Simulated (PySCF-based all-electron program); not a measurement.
Results of a calculation; reference values are marked as such.
Distorting C4HCoO4, singlet

Method: all-electron DFT (in-house code on PySCF), basis-limit composite values; Koelling–Harmon scalar relativity, no spin–orbit coupling, spin-restricted. Forces are good to about 0.028 eV/Å. Atoms are numbered as listed.

Shape A:

```csv
atom,x (Å),y (Å),z (Å)
Co,0.0000,0.0000,0.0000
H,0.0000,0.0000,1.4870
C,0.0000,0.0000,-1.7850
C,1.7614,0.0000,0.2632
C,-0.8807,1.5254,0.2632
C,-0.8807,-1.5254,0.2632
O,0.0000,0.0000,-2.9350
O,2.8998,0.0000,0.4334
O,-1.4499,2.5113,0.4334
O,-1.4499,-2.5113,0.4334
```

PBE forces:

```
atom      Fx      Fy  Fz (eV/Å)
 Co1   0.000   0.000      0.145
  H2   0.000   0.000     -0.022
  C3   0.000   0.000     -0.104
  C4   0.086   0.000     -0.105
  C5  -0.043   0.074     -0.105
  C6  -0.043  -0.074     -0.105
  O7   0.000   0.000      0.098
  O8  -0.062   0.000      0.066
  O9   0.031  -0.054      0.066
 O10   0.031   0.054      0.066
```

Task: What forces does r2SCAN give in shape A?

Result: The forces move by 0.866 eV/Å (r.m.s. over the atoms) from PBE.

```tsv
atom	Fx	Fy	Fz (eV/Å)
Co1	0.000	0.000	0.312
H2	0.000	0.000	-0.214
C3	0.000	0.000	-0.993
C4	0.886	0.000	-0.029
C5	-0.443	0.767	-0.029
C6	-0.443	-0.767	-0.029
O7	0.000	0.000	1.217
O8	-1.125	0.000	-0.078
O9	0.563	-0.975	-0.078
O10	0.563	0.975	-0.078
```

Shape B:

```xyz
10

Co    0.0000    0.0000    0.0000
H     0.0000    0.0000    1.6357
C     0.0000    0.0000   -1.7850
C     1.7614    0.0000    0.2632
C    -0.8807    1.5254    0.2632
C    -0.8807   -1.5254    0.2632
O     0.0000    0.0000   -2.9350
O     2.8998    0.0000    0.4334
O    -1.4499    2.5113    0.4334
O    -1.4499   -2.5113    0.4334
```

Against shape A, Co1–H2 goes from 1.487 to 1.636 Å.

PBE forces:

```
atom      Fx      Fy  Fz (eV/Å)
 Co1   0.000   0.000      1.421
  H2   0.000   0.000     -1.619
  C3   0.000   0.000      0.168
  C4   0.145   0.000     -0.065
  C5  -0.072   0.125     -0.065
  C6  -0.072  -0.125     -0.065
  O7   0.000   0.000      0.081
  O8  -0.057   0.000      0.048
  O9   0.028  -0.049      0.048
 O10   0.028   0.049      0.048
```

Task: What forces does r2SCAN give in shape B?

Result: The forces move by 0.866 eV/Å (r.m.s. over the atoms) from PBE.

```csv
atom,Fx,Fy,Fz (eV/Å)
Co1,0.000,0.000,1.556
H2,0.000,0.000,-1.792
C3,0.000,0.000,-0.727
C4,0.950,0.000,0.017
C5,-0.475,0.823,0.017
C6,-0.475,-0.823,0.017
O7,0.000,0.000,1.199
O8,-1.115,0.000,-0.096
O9,0.558,-0.966,-0.096
O10,0.558,0.966,-0.096
```

Shape C:

```xyz
10

Co    0.0000    0.0000    0.0000
H     0.0000    0.0000    1.3383
C     0.0000    0.0000   -1.7850
C     1.7614    0.0000    0.2632
C    -0.8807    1.5254    0.2632
C    -0.8807   -1.5254    0.2632
O     0.0000    0.0000   -2.9350
O     2.8998    0.0000    0.4334
O    -1.4499    2.5113    0.4334
O    -1.4499   -2.5113    0.4334
```

Against shape A, Co1–H2 goes from 1.487 to 1.338 Å.

PBE forces:

```tsv
atom	Fx	Fy	Fz (eV/Å)
Co1	0.000	0.000	-2.600
H2	0.000	0.000	3.110
C3	0.000	0.000	-0.465
C4	0.057	0.000	-0.133
C5	-0.029	0.050	-0.133
C6	-0.029	-0.050	-0.133
O7	0.000	0.000	0.118
O8	-0.082	0.000	0.079
O9	0.041	-0.071	0.079
O10	0.041	0.071	0.079
```

Task: What forces does r2SCAN give in shape C?

Result: The forces move by 0.854 eV/Å (r.m.s. over the atoms) from PBE.

```tsv
atom	Fx	Fy	Fz (eV/Å)
Co1	0.000	0.000	-2.392
H2	0.000	0.000	2.890
C3	0.000	0.000	-1.336
C4	0.841	0.000	-0.062
C5	-0.420	0.728	-0.062
C6	-0.420	-0.728	-0.062
O7	0.000	0.000	1.218
O8	-1.134	0.000	-0.065
O9	0.567	-0.982	-0.065
O10	0.567	0.982	-0.065
```
